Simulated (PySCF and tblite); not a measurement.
The numbers below are computed, except where a source is named.
C6H7F3O2, numbered as in [O:1]=[C:2]1[CH2:3][CH2:4][C@H:5]([C:6]([F:7])([F:8])[F:9])[CH2:10][O:11]1.

Geometries GFN2-xTB; weights from B3LYP-D3(BJ)/6-31G* energies and GFN2-xTB thermal corrections, with symmetry numbers and mirror pairs. Conformers within 2.5 kcal/mol (GFN2-xTB free energy) were kept, 6 at most. GIAO shieldings: B3LYP/6-31G*. Shifts are against CFCl3 (¹⁹F) at the same level. Codes: tblite and PySCF.

The 6-ring runs over atoms 2–3–4–5–10–11.

```json
{"conformer": "1", "shape": "6-ring half-chair (ring torsions -44, 62, -55, 30, -10, 18°)", "symmetry": "C1", "E(GFN2) kcal/mol": "0.26", "E(DFT) kcal/mol": "0.00"}
{"conformer": "2", "shape": "6-ring boat (ring torsions 49, -1, -50, 54, -2, -51°)", "symmetry": "C1", "E(GFN2) kcal/mol": "0.00", "E(DFT) kcal/mol": "0.36"}
{"conformer": "3", "shape": "6-ring flattened chair (ring torsions 42, -56, 49, -28, 12, -20°)", "symmetry": "C1", "E(GFN2) kcal/mol": "1.86", "E(DFT) kcal/mol": "0.40"}
{"conformer": "4", "shape": "6-ring boat (ring torsions -57, 14, 40, -53, 6, 49°)", "symmetry": "C1", "E(GFN2) kcal/mol": "1.13", "E(DFT) kcal/mol": "0.90"}
```

(1) How much do the weights at 298.15 K and the averaged shift of F7/F8/F9 depend on how the conformers are weighted?

Unscaled ¹⁹F shifts at such levels can be off by tens of ppm; differences between conformers or isomers are more reliable.

## Answers

(1) 
```csv
weighting,1 (%),2 (%),3 (%),4 (%),δ (ppm),rms dipole (D)
"DFT energy with thermal terms, symmetry and mirror images (full scheme)",56,20,17,6,-92.9,3.16
DFT energy with symmetry and mirror images,44,24,22,10,-92.5,3.33
bare DFT energy,44,24,22,10,-92.5,3.33
GFN2-xTB energy with symmetry and mirror images,35,55,2,8,-93.5,2.82
GFN2-xTB free energy,46,47,2,5,-93.6,2.75
leading conformer alone,100,0,0,0,-94.3,2.67
equal weights,25,25,25,25,-92.2,3.68
"full scheme, search stopped after three starts",74,26,0,0,-94.0,2.62
```

The largest departure from the full scheme, 1.4 ppm, comes with: leading conformer alone.


Conformer gaps in 6-31G* on xTB geometries can be 2 kcal/mol off for S=O, P=O and other polar bonds.

Cost: the calculation behind this (18 atoms in its input) took 1.8 min of wall time on one thread of AMD EPYC 7R13. The host was shared with other jobs, which can slow a run.
